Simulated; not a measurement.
Reactions of Cl₂GeH₄Si, SMILES `Cl[SiH](Cl)[GeH3]`.

Gas-phase electronic energies from the program, PBE0-D4/def2-TZVP geometries. CCSD(T)/CBS is the MP2 limit (def2-TZVPP, def2-QZVPP) plus CCSD(T) − MP2 in def2-TZVPP, frozen cores. This one scheme is used for every species. Functionals use def2-TZVPP. Elements past krypton have def2 core potentials. For Ge, Se, Sn outer-core shells are correlated without core-valence functions, which leaves a few kJ/mol of doubt a bond. Scalar relativity is left out up to krypton. Each species was taken in one conformer, which may not be the lowest.

```
                                                                                             reaction  MP2/CBS(def2) (eV)  CCSD/CBS(def2) (eV)  PBE0-D4 (eV)  CCSD(T)/CBS(def2) (eV)
                                          `Cl[SiH](Cl)[GeH3]` + `COBF` → `F[SiH](Cl)[GeH3]` + `COBCl`                0.19                 0.19          0.23                    0.18
                                       `Cl[SiH](Cl)[GeH3]` + `[SnH4]` → `[GeH3][SnH3]` + `Cl[SiH2]Cl`               -0.42                -0.39         -0.28                   -0.37
`Cl[SiH](Cl)[GeH3]` + `C[O][Ge]([CH3])([OH])[OH]` → `CO[SiH](Cl)[GeH3]` + `[CH3][Ge]([OH])([OH])[Cl]`               -0.36                -0.37         -0.39                   -0.36
                                  `Cl[SiH](Cl)[GeH3]` + `OC1=CC1` → `O[SiH](Cl)Cl` + `[GeH3][C]1=CC1`               -1.91                -1.83         -1.51                   -1.80
                          `Cl[SiH](Cl)[GeH3]` + `[OH][GeH2][F]` → `[F][GeH2][O][GeH3]` + `Cl[SiH2]Cl`               -0.20                -0.20         -0.03                   -0.18
                              `Cl[SiH](Cl)[GeH3]` + `CC(C)[Si]N` → `N[SiH](Cl)[GeH3]` + `CC(C)[Si]Cl`                0.15                 0.13          0.13                    0.14
                                           `Cl[SiH](Cl)[GeH3]` + `OCS` → `OC[S][GeH3]` + `Cl[SiH2]Cl`               -0.41                -0.35         -0.31                   -0.36
        `Cl[SiH](Cl)[GeH3]` + `O[SiH]([SiH3])N[SiH3]` → `[SiH3]N[SiH](Cl)Cl` + `O[SiH]([SiH3])[GeH3]`               -0.05                -0.06         -0.04                   -0.05
                            `Cl[SiH](Cl)[GeH3]` + `CC(F)=[Se]` → `C[C]([GeH3])=[Se]` + `F[SiH](Cl)Cl`               -1.87                -1.77         -1.43                   -1.75
                          `Cl[SiH](Cl)[GeH3]` + `[NH2][Zn][SH]` → `N[SiH](Cl)[GeH3]` + `[SH][Zn][Cl]`               -0.80                -0.91         -0.85                   -0.86
```

Largest T1 diagnostic: 0.015, for `CC(F)=[Se]`.

Wall-clock times of runs on species here (4 to 14 atoms): PBE0-D4/def2-TZVPP single point (28 runs), 0.6 to 13 s each on 2 to 4 threads, plus one NVIDIA H100 GPU for 2 of the runs; MP2/def2-QZVPP single point (23 runs), 4.4 to 40 s each on 2 to 4 threads, plus one NVIDIA H100 GPU for 4 of the runs; PBE0-D4/def2-TZVP relaxation (28 runs), 2.6 to 94 s each on 2 to 4 threads, plus one NVIDIA H100 GPU for 4 of the runs; PBE0-D4/def2-TZVP vibrational analysis (19 runs), 20 s to 3.3 min each on 2 to 4 threads, plus one NVIDIA H100 GPU for one of the runs. They ran on various AMD EPYC, Arm Neoverse and Intel Xeon processors (where recorded). Some hosts and some GPUs were shared with other jobs. The program was a development build.
